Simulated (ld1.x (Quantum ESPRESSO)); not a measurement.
## Pseudopotential generation for technetium: ultrasoft, LDA (PZ), fully relativistic.

The input file (ld1.x (Quantum ESPRESSO) 7.5):

```
&input
   title='Tc', zed=43., rel=2, dft='PZ', iswitch=3,
   config='[Kr] 4d5 5s1 5p0', rel_dist='average',
   nld=5, rlderiv=2.75, eminld=-6.0, emaxld=5.0, deld=0.02
 /
 &inputp
   pseudotype=3, tm=.true., lloc=-1, rcloc=2.30,
   nlcc=.false.,
   which_augfun='PSQ', rmatch_augfun_nc=.true.,
   file_pseudopw='Tc.UPF', file_wfcaegen='ae.wfc', file_wfcncgen='nc.wfc', file_beta='beta', file_chi='chi', file_wfcusgen='us.wfc'
 /
6
5S  1  0   1.00   0.00  2.10  2.55  0.0
5S  1  0   0.00  -0.10  2.10  2.55  0.0
4P  2  1   6.00   0.00  1.55  1.80  0.0
5P  3  1   0.00   0.00  1.55  1.80  0.0
4D  3  2   5.00   0.00  2.05  2.40  0.0
4D  3  2   0.00  -0.60  2.05  2.40  0.0
 &test
   configts(1)='4p6 4d5 5s1 5p0'
 /
```

Command:

```bash
ld1.x < Tc.in > Tc.out
```

The program printed (shortened: banner, matrices, multipoles, cross overlaps and the repeated all-electron block are left out):

```
Program LD1 v.7.5
     --------------------------- All-electron run ----------------------------

     Tc
     dirac relativistic calculation

     atomic number is 43.00
     dft =PZ   lsd =0 sic =0 latt =0  beta=0.20 tr2=1.0E-14
     Exchange-correlation= PZ
                           (   1   1   0   0   0   0   0)
     mesh =1231 r(mesh) = 100.86670 a.u. xmin = -7.00 dx = 0.01250
     1 Ry =  13.60569312 eV, c = 137.03599908

     n l j   nl                  e(Ry)          e(Ha)          e(eV)
     Spin orbit split results
     1 0 0.5 1S 1( 2.00)     -1531.5400      -765.7700    -20837.6634
     2 0 0.5 2S 1( 2.00)      -218.9949      -109.4974     -2979.5767
     2 1 0.5 2P 1( 2.00)      -202.1213      -101.0607     -2750.0005
     2 1 1.5 2P 1( 4.00)      -193.4441       -96.7220     -2631.9409
     3 0 0.5 3S 1( 2.00)       -38.5684       -19.2842      -524.7501
     3 1 0.5 3P 1( 2.00)       -32.0790       -16.0395      -436.4566
     3 1 1.5 3P 1( 4.00)       -30.6267       -15.3134      -416.6981
     4 0 0.5 4S 1( 2.00)        -5.9524        -2.9762       -80.9866
     4 1 0.5 4P 1( 2.00)        -4.0478        -2.0239       -55.0726
     4 1 1.5 4P 1( 4.00)        -3.8276        -1.9138       -52.0775
     3 2 1.5 3D 1( 4.00)       -19.1008        -9.5504      -259.8797
     3 2 2.5 3D 1( 6.00)       -18.8214        -9.4107      -256.0777
     4 2 1.5 4D 1( 2.00)        -1.0646        -0.5323       -14.4844
     4 2 2.5 4D 1( 3.00)        -1.0427        -0.5214       -14.1868
     5 0 0.5 5S 1( 1.00)        -0.8618        -0.4309       -11.7250
     5 1 0.5 5P 1( 0.00)        -0.5331        -0.2665        -7.2528
     5 1 1.5 5P 1( 0.00)        -0.5151        -0.2576        -7.0087
     Averaged results
     1 0     1S 1( 2.00)     -1531.5400      -765.7700    -20837.6634
     2 0     2S 1( 2.00)      -218.9949      -109.4974     -2979.5767
     2 1     2P 1( 6.00)      -196.3365       -98.1682     -2671.2941
     3 0     3S 1( 2.00)       -38.5684       -19.2842      -524.7501
     3 1     3P 1( 6.00)       -31.1108       -15.5554      -423.2843
     4 0     4S 1( 2.00)        -5.9524        -2.9762       -80.9866
     4 1     4P 1( 6.00)        -3.9010        -1.9505       -53.0759
     3 2     3D 1(10.00)       -18.9331        -9.4666      -257.5985
     4 2     4D 1( 5.00)        -1.0515        -0.5257       -14.3058
     5 0     5S 1( 1.00)        -0.8618        -0.4309       -11.7250
     5 1     5P 1( 0.00)        -0.5211        -0.2606        -7.0901

     final scf error:  2.1E-15 reached in  24 iterations

     Etot =   -8563.250106 Ry,   -4281.625053 Ha, -116508.953077 eV

     Ekin =    8892.721053 Ry,    4446.360526 Ha,  120991.633671 eV
     Encl =  -20678.531654 Ry,  -10339.265827 Ha, -281345.755922 eV
     Eh   =    3470.294140 Ry,    1735.147070 Ha,   47215.757110 eV
     Exc  =    -247.733644 Ry,    -123.866822 Ha,   -3370.587935 eV

     normalization and overlap integrals

     s(1S/1S) =  1.000000  <r> =   0.0343  <r2> =    0.0016  r(max) =   0.0224
     s(2S/2S) =  1.000000  <r> =   0.1494  <r2> =    0.0264  r(max) =   0.1257
     s(2P/2P) =  1.000000  <r> =   0.1272  <r2> =    0.0199  r(max) =   0.0979
     s(2P/2P) =  1.000000  <r> =   0.1318  <r2> =    0.0212  r(max) =   0.1017
     s(3S/3S) =  1.000000  <r> =   0.4160  <r2> =    0.1983  r(max) =   0.3730
     s(3P/3P) =  1.000000  <r> =   0.4096  <r2> =    0.1954  r(max) =   0.3593
     s(3P/3P) =  1.000000  <r> =   0.4202  <r2> =    0.2055  r(max) =   0.3684
     s(4S/4S) =  1.000000  <r> =   1.0567  <r2> =    1.2667  r(max) =   0.9525
     s(4P/4P) =  1.000000  <r> =   1.1508  <r2> =    1.5191  r(max) =   1.0013
     s(4P/4P) =  1.000000  <r> =   1.1816  <r2> =    1.6020  r(max) =   1.0266
     s(3D/3D) =  1.000000  <r> =   0.3973  <r2> =    0.1895  r(max) =   0.3092
     s(3D/3D) =  1.000000  <r> =   0.4008  <r2> =    0.1927  r(max) =   0.3131
     s(4D/4D) =  1.000000  <r> =   1.6643  <r2> =    3.3543  r(max) =   1.2697
     s(4D/4D) =  1.000000  <r> =   1.6833  <r2> =    3.4328  r(max) =   1.2697
     s(5S/5S) =  1.000000  <r> =   3.0059  <r2> =   10.2171  r(max) =   2.6216
     s(5P/5P) =  1.000000  <r> =   3.7053  <r2> =   15.6077  r(max) =   3.1623
     s(5P/5P) =  1.000000  <r> =   3.7951  <r2> =   16.3621  r(max) =   3.2424

     ------------------------ End of All-electron run ------------------------

     --------------------- Generating US pseudopotential ---------------------

      Generating local potential from pseudized AE potential:
      Matching radius rcloc =   2.3000

      Local pseudo, rcloc= 2.314 Estimated cut-off energy=     4.44 Ry

     Fully relativistic calculation: |psi|^2

     Wfc 5S LC norm =  0.99995504 SC norm =  0.00004226 missing  0.00000270

     Wfc 4P LC norm =  0.99972592 SC norm =  0.00027406 missing  0.00000002

     Wfc 4P LC norm =  0.99973804 SC norm =  0.00026190 missing  0.00000006

     Wfc 5P LC norm =  0.99997048 SC norm =  0.00002922 missing  0.00000031

     Wfc 5P LC norm =  0.99997170 SC norm =  0.00002382 missing  0.00000448

     Wfc 4D LC norm =  0.99985906 SC norm =  0.00014089 missing  0.00000005

     Wfc 4D LC norm =  0.99986189 SC norm =  0.00013656 missing  0.00000155
      Wfc-us  5S rcutus= 2.557  Estimated cut-off energy=     6.74 Ry
      Wfc-us  5S rcutus= 2.557  Estimated cut-off energy=     7.88 Ry
      Wfc-us  4P rcutus= 1.802  Estimated cut-off energy=    26.19 Ry
      Wfc-us  4P rcutus= 1.802  Estimated cut-off energy=    26.05 Ry
      Wfc-us  5P rcutus= 1.802  Estimated cut-off energy=    48.50 Ry
      Wfc-us  5P rcutus= 1.802  Estimated cut-off energy=    47.89 Ry
      Wfc-us  4D rcutus= 2.372  Estimated cut-off energy=    20.94 Ry
      Wfc-us  4D rcutus= 2.372  Estimated cut-off energy=    20.91 Ry
      Wfc-us  4D rcutus= 2.372  Estimated cut-off energy=    26.56 Ry
      Wfc-us  4D rcutus= 2.372  Estimated cut-off energy=    25.88 Ry

     Q pseudized with Bessel functions
     Expected ecutrho=     152.8513 due to l1=  1   l2=  1

     ------------------- End of pseudopotential generation -------------------

     Computing logarithmic derivative in   2.73894
     Computing logarithmic derivative in   2.73894
     Computing the partial wave expansion
     R is outside the sphere for l=    0 j= 0.50
     R is outside the sphere for l=    0 j= 0.50
     R is outside the sphere for l=    1 j= 0.50
     R is outside the sphere for l=    1 j= 0.50
     R is outside the sphere for l=    1 j= 1.50
     R is outside the sphere for l=    1 j= 1.50
     R is outside the sphere for l=    2 j= 1.50
     R is outside the sphere for l=    2 j= 1.50
     R is outside the sphere for l=    2 j= 2.50
     R is outside the sphere for l=    2 j= 2.50

     ---------------------- Testing the pseudopotential ----------------------

     Tc
     dirac relativistic calculation

     atomic number is 43.00   valence charge is 13.00
     dft =PZ   lsd =0 sic =0 latt =0  beta=0.20 tr2=1.0E-14
     mesh =1231 r(mesh) = 100.86670 xmin = -7.00 dx = 0.01250

     n l  j  nl             e AE (Ry)       e PS (Ry)    De AE-PS (Ry)
     2 1 0.5 4P   1( 2.00)       -4.04776       -4.04776       -0.00000
     2 1 1.5 4P   1( 4.00)       -3.82763       -3.82763       -0.00000
     3 2 1.5 4D   1( 2.00)       -1.06458       -1.06458        0.00000
     3 2 2.5 4D   1( 3.00)       -1.04271       -1.04271        0.00000
     1 0 0.5 5S   1( 1.00)       -0.86177       -0.86178        0.00000
     3 1 0.5 5P   1( 0.00)       -0.53307       -0.53306       -0.00000
     3 1 1.5 5P   1( 0.00)       -0.51513       -0.51513       -0.00000

     eps = 3.7E-17  iter =  4

     Etot =   -8563.250106 Ry,   -4281.625053 Ha, -116508.953077 eV
     Etotps =  -113.075129 Ry,     -56.537564 Ha,   -1538.465502 eV

     Ekin =      33.585522 Ry,      16.792761 Ha,     456.954305 eV
     Encl =    -211.704855 Ry,    -105.852427 Ha,   -2880.391285 eV
     Ehrt =      87.525574 Ry,      43.762787 Ha,    1190.846100 eV
     Ecxc =     -12.798483 Ry,      -6.399241 Ha,    -174.132229 eV
     Epseu=      -9.682887 Ry,      -4.841444 Ha,    -131.742394 eV

     ---------------------- End of pseudopotential test ----------------------
```

Generation and configuration tests took about 2.5 s on one core of a shared server CPU.

Transferability test of the new file with ld1.x, input:

```
&input
   title='Tc', zed=43., rel=2, dft='PZ', iswitch=2,
   config='[Kr] 4d5 5s1 5p0', rel_dist='average'
 /
 &test
   file_pseudo='Tc.UPF', nconf=8,
   configts(1)='4p6 4d5 5s1 5p0',
   configts(2)='4p6 4d5 5s2 5p0',
   configts(3)='4p6 4d5 5s0 5p0',
   configts(4)='4p6 4d4 5s0 5p0',
   configts(5)='4p6 4d5.5 5s1.5 5p0',
   configts(6)='4p6 4d4 5s2 5p1',
   configts(7)='4p6 4d4 5s2 5p0',
   configts(8)='4p6 4d5 5s1 5p1'
 /
```

```bash
ld1.x < Tc.test.in > Tc.test.out
```

Pseudopotential blocks of its output, shortened (energy terms left out):

```
     ---------------------- Testing the pseudopotential ----------------------

     n l  j  nl             e AE (Ry)       e PS (Ry)    De AE-PS (Ry)
     2 1 0.5 4P   1( 2.00)       -4.04776       -4.04776       -0.00000
     2 1 1.5 4P   1( 4.00)       -3.82763       -3.82763       -0.00000
     3 2 1.5 4D   1( 2.00)       -1.06458       -1.06458        0.00000
     3 2 2.5 4D   1( 3.00)       -1.04271       -1.04271        0.00000
     1 0 0.5 5S   1( 1.00)       -0.86177       -0.86178        0.00000
     3 1 0.5 5P   1( 0.00)       -0.53307       -0.53306       -0.00000
     3 1 1.5 5P   1( 0.00)       -0.51513       -0.51513       -0.00000

     eps = 3.8E-17  iter =  4

     Etot =   -8563.250106 Ry,   -4281.625053 Ha, -116508.953077 eV
     Etotps =  -113.075129 Ry,     -56.537564 Ha,   -1538.465502 eV

     ---------------------- End of pseudopotential test ----------------------

          ---------------------- Testing the pseudopotential ----------------------

     n l  j  nl             e AE (Ry)       e PS (Ry)    De AE-PS (Ry)
     2 1 0.5 4P   1( 2.00)       -3.48606       -3.48510       -0.00096
     2 1 1.5 4P   1( 4.00)       -3.26580       -3.26504       -0.00075
     3 2 1.5 4D   1( 2.00)       -0.51340       -0.51299       -0.00041
     3 2 2.5 4D   1( 3.00)       -0.49223       -0.49183       -0.00040
     1 0 0.5 5S   1( 2.00)       -0.38703       -0.38714        0.00010
     3 1 0.5 5P   1( 0.00)       -0.11951       -0.11961        0.00011
     3 1 1.5 5P   1( 0.00)       -0.10882       -0.10891        0.00009

     eps = 4.8E-16  iter =  9

     Etot =   -8563.869835 Ry,   -4281.934918 Ha, -116517.384921 eV
     Etotps =  -113.694920 Ry,     -56.847460 Ha,   -1546.898187 eV
     dEtot_ae =      -0.619729 Ry
     dEtot_ps =      -0.619791 Ry,   Delta E=       0.000062 Ry

     ---------------------- End of pseudopotential test ----------------------

          ---------------------- Testing the pseudopotential ----------------------

     n l  j  nl             e AE (Ry)       e PS (Ry)    De AE-PS (Ry)
     2 1 0.5 4P   1( 2.00)       -4.68650       -4.68708        0.00058
     2 1 1.5 4P   1( 4.00)       -4.46621       -4.46658        0.00037
     3 2 1.5 4D   1( 2.00)       -1.68462       -1.68487        0.00025
     3 2 2.5 4D   1( 3.00)       -1.66180       -1.66204        0.00025
     1 0 0.5 5S   1( 0.00)       -1.37634       -1.37613       -0.00022
     3 1 0.5 5P   1( 0.00)       -0.99045       -0.99005       -0.00040
     3 1 1.5 5P   1( 0.00)       -0.96516       -0.96482       -0.00034

     eps = 7.6E-15  iter =  7

     Etot =   -8562.132736 Ry,   -4281.066368 Ha, -116493.750488 eV
     Etotps =  -111.957840 Ry,     -55.978920 Ha,   -1523.264008 eV
     dEtot_ae =       1.117370 Ry
     dEtot_ps =       1.117289 Ry,   Delta E=       0.000080 Ry

     ---------------------- End of pseudopotential test ----------------------

          ---------------------- Testing the pseudopotential ----------------------

     n l  j  nl             e AE (Ry)       e PS (Ry)    De AE-PS (Ry)
     2 1 0.5 4P   1( 2.00)       -5.70066       -5.68358       -0.01707  !
     2 1 1.5 4P   1( 4.00)       -5.47536       -5.45993       -0.01543  !
     3 2 1.5 4D   1( 1.60)       -2.61412       -2.60471       -0.00941  !
     3 2 2.5 4D   1( 2.40)       -2.58836       -2.57917       -0.00919  !
     1 0 0.5 5S   1( 0.00)       -2.05924       -2.05810       -0.00113
     3 1 0.5 5P   1( 0.00)       -1.60182       -1.60204        0.00022
     3 1 1.5 5P   1( 0.00)       -1.56682       -1.56683        0.00001

     eps = 1.4E-15  iter =  7

     Etot =   -8560.006814 Ry,   -4280.003407 Ha, -116464.825840 eV
     Etotps =  -109.835853 Ry,     -54.917927 Ha,   -1494.392913 eV
     dEtot_ae =       3.243292 Ry
     dEtot_ps =       3.239276 Ry,   Delta E=       0.004017 Ry

     ---------------------- End of pseudopotential test ----------------------

          ---------------------- Testing the pseudopotential ----------------------

     n l  j  nl             e AE (Ry)       e PS (Ry)    De AE-PS (Ry)
     2 1 0.5 4P   1( 2.00)       -3.37631       -3.38086        0.00455
     2 1 1.5 4P   1( 4.00)       -3.15749       -3.16092        0.00344
     3 2 1.5 4D   1( 2.20)       -0.43045       -0.43112        0.00067
     3 2 2.5 4D   1( 3.30)       -0.41028       -0.41083        0.00055
     1 0 0.5 5S   1( 1.50)       -0.35567       -0.35543       -0.00024
     3 1 0.5 5P   1( 0.00)       -0.10274       -0.10233       -0.00041
     3 1 1.5 5P   1( 0.00)       -0.09330       -0.09297       -0.00033

     eps = 1.5E-15  iter =  9

     Etot =   -8563.913688 Ry,   -4281.956844 Ha, -116517.981576 eV
     Etotps =  -113.738899 Ry,     -56.869450 Ha,   -1547.496560 eV
     dEtot_ae =      -0.663582 Ry
     dEtot_ps =      -0.663770 Ry,   Delta E=       0.000188 Ry

     ---------------------- End of pseudopotential test ----------------------

          ---------------------- Testing the pseudopotential ----------------------

     n l  j  nl             e AE (Ry)       e PS (Ry)    De AE-PS (Ry)
     2 1 0.5 4P   1( 2.00)       -3.83108       -3.81698       -0.01410  !
     2 1 1.5 4P   1( 4.00)       -3.60721       -3.59464       -0.01257  !
     3 2 1.5 4D   1( 1.60)       -0.79373       -0.78628       -0.00745  !
     3 2 2.5 4D   1( 2.40)       -0.77017       -0.76289       -0.00728  !
     1 0 0.5 5S   1( 2.00)       -0.51606       -0.51608        0.00002
     3 1 0.5 5P   1( 0.33)       -0.20427       -0.20476        0.00049
     3 1 1.5 5P   1( 0.67)       -0.18941       -0.18973        0.00032

     eps = 7.3E-15  iter = 11

     Etot =   -8563.385005 Ry,   -4281.692502 Ha, -116510.788467 eV
     Etotps =  -113.213777 Ry,     -56.606888 Ha,   -1540.351904 eV
     dEtot_ae =      -0.134899 Ry
     dEtot_ps =      -0.138648 Ry,   Delta E=       0.003749 Ry

     ---------------------- End of pseudopotential test ----------------------

          ---------------------- Testing the pseudopotential ----------------------

     n l  j  nl             e AE (Ry)       e PS (Ry)    De AE-PS (Ry)
     2 1 0.5 4P   1( 2.00)       -4.31471       -4.29895       -0.01576  !
     2 1 1.5 4P   1( 4.00)       -4.09082       -4.07749       -0.01333  !
     3 2 1.5 4D   1( 1.60)       -1.27281       -1.26589       -0.00692  !
     3 2 2.5 4D   1( 2.40)       -1.24895       -1.24228       -0.00667  !
     1 0 0.5 5S   1( 2.00)       -0.95012       -0.95011       -0.00001
     3 1 0.5 5P   1( 0.00)       -0.59562       -0.59699        0.00137
     3 1 1.5 5P   1( 0.00)       -0.57497       -0.57603        0.00106

     eps = 1.1E-17  iter =  9

     Etot =   -8563.002567 Ry,   -4281.501284 Ha, -116505.585145 eV
     Etotps =  -112.830624 Ry,     -56.415312 Ha,   -1535.138847 eV
     dEtot_ae =       0.247538 Ry
     dEtot_ps =       0.244505 Ry,   Delta E=       0.003034 Ry

     ---------------------- End of pseudopotential test ----------------------

          ---------------------- Testing the pseudopotential ----------------------

     n l  j  nl             e AE (Ry)       e PS (Ry)    De AE-PS (Ry)
     2 1 0.5 4P   1( 2.00)       -3.59285       -3.59359        0.00074
     2 1 1.5 4P   1( 4.00)       -3.37258       -3.37276        0.00019
     3 2 1.5 4D   1( 2.00)       -0.61348       -0.61279       -0.00069
     3 2 2.5 4D   1( 3.00)       -0.59194       -0.59120       -0.00074
     1 0 0.5 5S   1( 1.00)       -0.45520       -0.45539        0.00019
     3 1 0.5 5P   1( 0.33)       -0.17336       -0.17327       -0.00009
     3 1 1.5 5P   1( 0.67)       -0.16134       -0.16128       -0.00005

     eps = 1.1E-15  iter =  9

     Etot =   -8563.587951 Ry,   -4281.793975 Ha, -116513.549693 eV
     Etotps =  -113.412912 Ry,     -56.706456 Ha,   -1543.061273 eV
     dEtot_ae =      -0.337845 Ry
     dEtot_ps =      -0.337783 Ry,   Delta E=      -0.000062 Ry

     ---------------------- End of pseudopotential test ----------------------
```
